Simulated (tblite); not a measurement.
C₂H₉NOSi₂.
Cartesian coordinates in Å at the GFN2-xTB level; atoms count from 1:
```
atom  x, y, z in Å
O1     2.703   -0.291    0.864
Si2    1.522    0.063   -0.203
N3     0.367   -1.223   -0.249
C4    -1.010   -0.911   -0.586
C5    -1.502    0.274    0.248
Si6   -0.118    1.601    0.267
H7     2.493   -0.572    1.750
H8     2.357    0.218   -1.397
H9     0.637   -2.147   -0.547
H10   -1.627   -1.795   -0.389
H11   -1.114   -0.670   -1.656
H12   -1.692   -0.071    1.266
H13   -2.451    0.627   -0.151
H14   -0.178    2.318    1.550
H15   -0.391    2.587   -0.788
```

Computed with GFN2-xTB (tblite): harmonic, unscaled wavenumbers at the GFN2-xTB geometry, gas phase. This tight-binding method is rough: wavenumbers can miss measured ones by several per cent, in bad cases by 10 to 20. Modes of hydrogen on silicon can be 10 to 20 % off. One conformer, not necessarily the lowest.

Harmonic wavenumbers (cm⁻¹): 91.3, 156.1, 196.9, 236.9, 285.5, 307.1, 402.4, 451.2, 467.0, 521.0, 555.7, 593.0, 641.4, 687.1, 693.4, 765.3, 789.0, 806.4, 834.9, 897.1, 969.2, 992.5, 1123.1, 1159.6, 1183.8, 1278.5, 1285.7, 1366.6, 1477.9, 1510.7, 2176.9, 2187.8, 2210.9, 2830.6, 2920.1, 2975.5, 2999.2, 3443.6, 3675.4.

A = 3403, B = 1985, C = 1419 MHz; mass 119.022 u (most abundant isotopes); point group C1, symmetry number 1.

What is the zero-point energy?

½Σν̃ = 24073 cm⁻¹ = 287.98 kJ/mol.

Entropy at 350 K, 1 bar (ideal gas, RRHO, classical rotation)?

Translation 171.79, rotation 118.77, vibration 101.25: S = 391.8 J/(mol K).

And Cp and H(350 K) − H(0)?

Cp = 161.38 J/(mol K), of which vibrations give 128.13 (their classical limit is 39 R = 324.3); H(350 K) − H(0) = 32.54 kJ/mol without the zero-point energy, 20.90 from vibrations.

How do the functions run with temperature in this model?

```csv
T (K),S (J/(mol K)),Cp (J/(mol K)),H − H(0) (kJ/mol),G − H(0) (kJ/mol),ln q(vib)
100,263.6,60.9,4.33,-22.03,0.56
200,318.6,103.2,12.51,-51.21,2.09
300,368.3,143.7,24.91,-85.58,3.98
500,456.9,203.5,60.10,-168.34,8.12
800,565.0,255.7,129.74,-322.28,14.20
1000,624.6,278.0,183.23,-441.39,17.94
```

q(vib) and H(0) count from the zero-point level.

What must be added to the electronic energy to get the Gibbs energy at 350 K and 1 bar?

ZPE + [H(350 K) − H(0)] − T·S = 287.98 + 32.54 − 137.13 = 183.39 kJ/mol.

Which modes carry the vibrational entropy at 350 K?

91.3 cm⁻¹: 16.51; 156.1 cm⁻¹: 12.14; 196.9 cm⁻¹: 10.30; 236.9 cm⁻¹: 8.86; 285.5 cm⁻¹: 7.44; 307.1 cm⁻¹: 6.91 J/(mol K); the other 33 give 39.09 together.

Hindered rotation and anharmonicity are outside this model. Other conformers, if any are populated, would add a mixing term that is left out. The structure is chiral; the term R ln 2 for an equal mix with its mirror image is left out.

Cost: the GFN2-xTB harmonic vibrations run behind this (15 atoms in its input) took 0.49 s of wall time on one thread of Arm Neoverse V1. The host was shared with other jobs.
